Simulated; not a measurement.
The numbers below are computed, except where a source is named.
All-electron atom: the radium ion Ra+ in [Rn] 6d1 (not the ground configuration). Level of theory: scalar-relativistic Kohn-Sham, PBE, spin-unpolarised, spherical densities, point nucleus (a radial shooting solver on a logarithmic mesh with Libxc functionals).

Normalised radial functions P(r) = r R(r), r in bohr:

| r | 5s | 6p |
|---|---|---|
| 0.0005707 | 0.0856 | 0.0006 |
| 0.000786 | 0.1069 | 0.0011 |
| 0.001074 | 0.1315 | 0.0018 |
| 0.001479 | 0.1606 | 0.0030 |
| 0.002036 | 0.1927 | 0.0050 |
| 0.002782 | 0.2244 | 0.0082 |
| 0.003831 | 0.2524 | 0.0136 |
| 0.005276 | 0.2675 | 0.0222 |
| 0.007208 | 0.2575 | 0.0351 |
| 0.009926 | 0.2058 | 0.0545 |
| 0.01367 | 0.0969 | 0.0806 |
| 0.01882 | -0.0711 | 0.1108 |
| 0.02572 | -0.2611 | 0.1351 |
| 0.03542 | -0.3968 | 0.1357 |
| 0.04877 | -0.3418 | 0.0859 |
| 0.06663 | -0.0269 | -0.0222 |
| 0.09176 | 0.4196 | -0.1520 |
| 0.1264 | 0.5529 | -0.1862 |
| 0.1726 | 0.0465 | -0.0324 |
| 0.2377 | -0.7027 | 0.2154 |
| 0.3274 | -0.6375 | 0.2390 |
| 0.4473 | 0.4210 | -0.0842 |
| 0.616 | 1.3526 | -0.4052 |
| 0.8483 | 1.2124 | -0.2365 |
| 1.159 | 0.5468 | 0.3246 |
| 1.596 | 0.1208 | 0.7649 |
| 2.198 | 0.0118 | 0.7450 |
| 3.002 | 0.0005 | 0.4383 |
| 4.135 | 0.0000 | 0.1557 |
| 5.694 | 0.0000 | 0.0310 |
| 7.779 | 0.0000 | 0.0031 |
| 10.71 | 0.0000 | 0.0001 |

5s: eigenvalue -247.18 eV, 4 radial nodes at r = 0.0166, 0.0679, 0.176, 0.402 bohr, <r> = 0.731 bohr, 90 % of the charge inside 1.03 bohr. 6p: eigenvalue -21.289 eV, 4 radial nodes at r = 0.0631, 0.180, 0.419, 0.978 bohr, <r> = 2.09 bohr, 90 % of the charge inside 3.04 bohr.

The run behind this needed 0.24 s (wall time) on one thread (processor not recorded).
